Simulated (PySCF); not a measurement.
Isomers of C5H9Cl3Si.

All values: PBE0/pcSseg-1 (PySCF) at GFN2-xTB geometries, gas phase, one conformer each.

Question: Rank by the lowest IAO charge on any atom, highest value first.
A. `[Cl:1][CH2:2][C@@H:3]([Cl:4])[C@H:5]([Cl:6])[C@H:7]1[CH2:8][SiH2:9]1` with Cl1–C2–C3–Cl4 170°, C2–C3–C5–Cl6 -59°, C3–C5–C7–C8 -163°
B. `[Cl:1][CH:2]([Cl:3])[Si@H:4]([Cl:5])[CH2:6][CH:7]1[CH2:8][CH2:9]1` with Cl1–C2–Si4–Cl5 -171°, C2–Si4–C6–C7 -177°, Si4–C6–C7–C8 154°
C. `[CH3:1]/[C:2]([SiH3:3])=[C:4](/[Cl:5])[CH2:6][CH:7]([Cl:8])[Cl:9]` with C2–C4–C6–C7 111°, C4–C6–C7–Cl8 -62°

Answer: C (-0.423 e), A (-0.515 e), B (-0.540 e).

Question: Rank by HOMO–LUMO gap, highest first.
A. `[Cl:1][CH2:2][C@@H:3]([Cl:4])[C@H:5]([Cl:6])[C@H:7]1[CH2:8][SiH2:9]1` with Cl1–C2–C3–Cl4 170°, C2–C3–C5–Cl6 -59°, C3–C5–C7–C8 -163°
B. `[Cl:1][CH:2]([Cl:3])[Si@H:4]([Cl:5])[CH2:6][CH:7]1[CH2:8][CH2:9]1` with Cl1–C2–Si4–Cl5 -171°, C2–Si4–C6–C7 -177°, Si4–C6–C7–C8 154°
C. `[CH3:1]/[C:2]([SiH3:3])=[C:4](/[Cl:5])[CH2:6][CH:7]([Cl:8])[Cl:9]` with C2–C4–C6–C7 111°, C4–C6–C7–Cl8 -62°
D. `[CH3:1]/[C:2](=[C:3](\[SiH3:4])[CH2:5][Cl:6])[CH:7]([Cl:8])[Cl:9]` with C2–C3–C5–Cl6 75°, C1–C2–C7–Cl8 -77°

Answer: B (7.65 eV), A (7.02 eV), C (6.41 eV), D (6.10 eV).

All values together:

```tsv
SMILES	μ (D)	HOMO (eV)	LUMO (eV)	lowest IAO charge (e)	highest IAO charge (e)	lowest Hirshfeld charge (e)	highest Hirshfeld charge (e)
ClC(Cl)[Si@H](Cl)CC1CC1	1.60	-7.90	-0.25	-0.540 (C)	+0.940 (Si)	-0.159 (C)	+0.346 (Si)
ClC[C@@H](Cl)[C@H](Cl)[C@H]1C[SiH2]1	2.34	-7.35	-0.33	-0.515 (C)	+0.620 (Si)	-0.163 (C)	+0.314 (Si)
C/C(=C(\[SiH3])CCl)C(Cl)Cl	2.25	-7.77	-1.67	-0.429 (C)	+0.586 (Si)	-0.127 (C)	+0.312 (Si)
C/C([SiH3])=C(/Cl)CC(Cl)Cl	1.65	-7.39	-0.98	-0.423 (C)	+0.594 (Si)	-0.117 (C)	+0.288 (Si)
```

Conformers: `[Cl:1][CH:2]([Cl:3])[Si@H:4]([Cl:5])[CH2:6][CH:7]1[CH2:8][CH2:9]1` with Cl1–C2–Si4–Cl5 -171°, C2–Si4–C6–C7 -177°, Si4–C6–C7–C8 154°; `[Cl:1][CH2:2][C@@H:3]([Cl:4])[C@H:5]([Cl:6])[C@H:7]1[CH2:8][SiH2:9]1` with Cl1–C2–C3–Cl4 170°, C2–C3–C5–Cl6 -59°, C3–C5–C7–C8 -163°; `[CH3:1]/[C:2](=[C:3](\[SiH3:4])[CH2:5][Cl:6])[CH:7]([Cl:8])[Cl:9]` with C2–C3–C5–Cl6 75°, C1–C2–C7–Cl8 -77°; `[CH3:1]/[C:2]([SiH3:3])=[C:4](/[Cl:5])[CH2:6][CH:7]([Cl:8])[Cl:9]` with C2–C4–C6–C7 111°, C4–C6–C7–Cl8 -62°.

Timing: 4 timed runs behind this (PBE0/pcSseg-1 NMR shielding; inputs of 18 atoms) took 48 s to 1.7 min of wall time each, on one thread of Arm Neoverse N1 or Arm Neoverse V2. The hosts were shared, so the times are rough.
